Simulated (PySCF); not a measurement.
Isomers of C3H14OSi3, one conformer each; single-point electronic energies without zero-point terms and without any empirical dispersion term.

Computed with PySCF at PBE0/pcSseg-1, non-relativistic, each on one gas-phase PBE0-D3(BJ)/def2-SVP geometry that isn't relaxed in the solvent. The solvent is an IEF-PCM continuum (van der Waals radii × 1.2). Only the electrostatic response of the medium enters.

| isomer | relative energy, gas (kcal/mol) | dipole (D) |
| --- | --- | --- |
| `CC[Si@@H](C)O[SiH2][SiH3]` | 0.0 | 1.32 |
| `CCC[SiH2]O[SiH2][SiH3]` | 12.0 | 1.20 |
| `[SiH3][C@H]([SiH2]O[SiH3])CC` | 14.3 | 1.11 |

**Question.** How do the relative energies look in dichloromethane (ε = 8.93)?

**Answer.** 
| isomer | relative energy, solvent (kcal/mol) | E(solvent) − E(gas) (kcal/mol) | dipole in solvent (D) |
| --- | --- | --- | --- |
| `CC[Si@@H](C)O[SiH2][SiH3]` | 0.0 | -1.4 | 1.63 |
| `CCC[SiH2]O[SiH2][SiH3]` | 12.1 | -1.2 | 1.50 |
| `[SiH3][C@H]([SiH2]O[SiH3])CC` | 14.7 | -1.0 | 1.42 |

The order is unchanged. Conformers: `[CH3:1][CH2:2][Si@@H:3]([CH3:4])[O:5][SiH2:6][SiH3:7]` with C1–C2–Si3–C4 62°, C2–Si3–O5–Si6 -108°, Si3–O5–Si6–Si7 -166°; `[CH3:1][CH2:2][CH2:3][SiH2:4][O:5][SiH2:6][SiH3:7]` with C1–C2–C3–Si4 62°, C2–C3–Si4–O5 168°, C3–Si4–O5–Si6 0°, Si4–O5–Si6–Si7 -51°; `[CH3:1][CH2:2][C@H:3]([SiH3:4])[SiH2:5][O:6][SiH3:7]` with C1–C2–C3–Si4 65°, C2–C3–Si5–O6 -167°, C3–Si5–O6–Si7 35°. `CC[Si@@H](C)O[SiH2][SiH3]` gains most from the continuum, and it has the largest gas-phase dipole. The gains span 0.4 kcal/mol, the gas-phase energies 14.3 kcal/mol.

Cost: 6 timed runs behind this (PBE0/pcSseg-1 NMR shielding; inputs of 21 atoms) needed 36 to 61 s of wall time each (median 48 s), on one thread of Arm Neoverse V1 or Intel Xeon at 2.7 GHz. The hosts were shared, so the times are rough.
